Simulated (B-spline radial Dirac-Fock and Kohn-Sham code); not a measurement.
**L1 emission of Cf³⁺**

System: Cf³⁺, [Rn] 5f9, inside a Watson sphere of charge -3 and radius 2.2 Å (a model of the Madelung potential; inside it an electron's potential energy is raised by 19.6 eV).

Input file task.json (cfg lists n, l and occupation; rrms is the nuclear radius in fm):

```json
{"items": [{
  "Z": 98,
  "q": 3,
  "cfg": [[1, 0, 2], [2, 0, 2], [2, 1, 6], [3, 0, 2], [3, 1, 6], [3, 2, 10], [4, 0, 2], [4, 1, 6], [4, 2, 10], [4, 3, 14], [5, 0, 2], [5, 1, 6], [5, 2, 10], [5, 3, 9], [6, 0, 2], [6, 1, 6]],
  "A": 251,
  "rrms": 5.8435,
  "watson": [-3, 2.2],
  "do": ["binding", "quiet", "decay"],
  "holes": ["K", "L1", "L2", "L3", "M1", "M2", "M3", "M4", "M5", "N1", "N2", "N3", "N4", "N5", "N6", "N7"]
}]}
```

Command: `python xray_run.py task.json out`

Model: independent-particle rates on relativistic LDA orbitals of the hole state (multipoles up to L = 3, Coulomb Auger matrix elements, transition energies from Dirac-Fock). Program: an atomic code on a B-spline grid.

```tsv
line	multipole	energy (eV)	rate (s⁻¹)	share (%)
L1-L3	E1	6113.9	4.05e+14	7.82
Lβ4	E1	19665.0	1.86e+15	35.9
Lβ3	E1	20893.2	1.36e+15	26.3
L1-M4	E2	21533.3	9.84e+13	1.90
L1-M5	E2	21770.1	1.46e+14	2.82
Lγ2	E1	24389.4	5.11e+14	9.87
Lγ3	E1	24722.5	4.45e+14	8.59
L1-N4	E2	25023.4	1.74e+13	0.336
L1-N5	E2	25083.2	2.81e+13	0.542
L1-O2	E1	25677.2	1.34e+14	2.58
Lγ4	E1	25760.5	1.19e+14	2.29
L1-O4	E2	25879.1	3.47e+12	0.0671
L1-O5	E2	25891.7	5.68e+12	0.110
L1-P2	E1	25988.5	2.43e+13	0.469
L1-P3	E1	26003.1	2.00e+13	0.386
```

The listed lines hold 100.0 % of the radiative rate. The radiative width is 3.41 eV in the length form and 3.44 eV in the velocity form; the two differ because the transition energies are not eigenvalue differences of the potential that gave the orbitals.

Values without a named source are computed, but for edge energies of neutral atoms, which are taken from tables.
